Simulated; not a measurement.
At, configuration [Hg] 6p4.75 5f0.25 (fractional occupations, a model configuration). Calculated with a radial shooting solver on a logarithmic mesh with Libxc functionals: Dirac Kohn-Sham, LDA (Slater exchange, Perdew-Wang correlation), spin-unpolarised, spherical densities, finite nucleus; open shells fill j = l - 1/2 first; Fermi nuclear charge, rms radius 5.5391 fm.

Unscreened Slater integrals over Kohn-Sham orbitals (eV). Large and small components are both included. Empty in this configuration: 5f7/2.

\begin{tabular}{lr}
integral & value \\ \hline
F0(5f5/2,5f5/2) & 0.62946 \\
F2(5f5/2,5f5/2) & 0.41124 \\
F4(5f5/2,5f5/2) & 0.29694 \\
F0(5f5/2,6p3/2) & 0.72584 \\
F2(5f5/2,6p3/2) & 0.0052847 \\
G2(5f5/2,6p3/2) & 1.6777e-06 \\
G4(5f5/2,6p3/2) & 1.0529e-06 \\
F0(5f5/2,6p1/2) & 0.72584 \\
G2(5f5/2,6p1/2) & 7.9404e-07 \\
F0(5f5/2,6s1/2) & 0.72584 \\
G3(5f5/2,6s1/2) & 2.2850e-07 \\
F0(5f5/2,5f7/2) & 0.62946 \\
F2(5f5/2,5f7/2) & 0.41124 \\
F4(5f5/2,5f7/2) & 0.29694 \\
G2(5f5/2,5f7/2) & 0.41124 \\
G4(5f5/2,5f7/2) & 0.29694 \\
G6(5f5/2,5f7/2) & 0.22914 \\
F0(6p3/2,6p3/2) & 9.0762 \\
F2(6p3/2,6p3/2) & 4.8463 \\
F0(6p3/2,6p1/2) & 9.6825 \\
G2(6p3/2,6p1/2) & 4.9675 \\
F0(6p3/2,6s1/2) & 10.342 \\
G1(6p3/2,6s1/2) & 5.8698 \\
F0(6p3/2,5f7/2) & 0.72584 \\
F2(6p3/2,5f7/2) & 0.0052847 \\
G2(6p3/2,5f7/2) & 1.6750e-06 \\
G4(6p3/2,5f7/2) & 1.0513e-06 \\
F0(6p1/2,6p1/2) & 10.466 \\
F0(6p1/2,6s1/2) & 11.357 \\
G1(6p1/2,6s1/2) & 7.5202 \\
F0(6p1/2,5f7/2) & 0.72584 \\
G4(6p1/2,5f7/2) & 4.9701e-07 \\
F0(6s1/2,6s1/2) & 12.574 \\
F0(6s1/2,5f7/2) & 0.72584 \\
G3(6s1/2,5f7/2) & 2.2692e-07 \\
F0(5f7/2,5f7/2) & 0.62946 \\
F2(5f7/2,5f7/2) & 0.41124 \\
F4(5f7/2,5f7/2) & 0.29694 \\
F6(5f7/2,5f7/2) & 0.22914 \\
\end{tabular}

The run behind this took 0.14 s of wall time on one thread (processor not recorded).
